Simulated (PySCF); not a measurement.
These 2 structures share the formula C3H5ClSi. The calculation used PBE0-D3(BJ)/def2-SVP geometry optimisation, gas phase in PySCF 2.14.0. One conformer each; no zero-point energy, no entropy. No frequencies were run at this level. Point groups hold within 0.08 Å.

Question: Order them by energy at this level, lowest first, and give relative energies in kJ/mol.
A. `[Cl:1][SiH2:2][C:3]1=[CH:4][CH2:5]1` with Cl1–Si2–C3–C4 122°
B. `CC#C[SiH2]Cl`

Answer: B (0.0), A (83.7).

As drawn, the lower has a C≡C bond, which the higher lacks; the higher has a three-membered ring and a C=C bond outside aromatic rings, which the lower lacks.

```json
{"SMILES": "CC#C[SiH2]Cl", "E (Eh)": "-866.28221", "E rel (kJ/mol)": "0.0", "dipole (D)": "2.79", "point group": "–", "A, B, C (MHz)": "8635, 1186, 1063"}
{"SMILES": "Cl[SiH2]C1=CC1", "E (Eh)": "-866.25035", "E rel (kJ/mol)": "83.7", "dipole (D)": "1.87", "point group": "C1", "A, B, C (MHz)": "7049, 1659, 1460"}
```

Question: As an exercise, what shares would exp(−E/RT) give at 2000 K from these electronic energies alone (no entropy, no degeneracies)?

Answer: RT = 16.629 kJ/mol: CC#C[SiH2]Cl 99.4 %, Cl[SiH2]C1=CC1 0.6 %.

Cost: of two timed runs behind this (PBE0-D3(BJ)/def2-SVP geometry optimisation; inputs of 10 atoms), the shorter took 17 s of wall time and the longer 51 s, on one thread of Arm Neoverse N1 (where recorded). Some hosts were shared, so the times are rough.
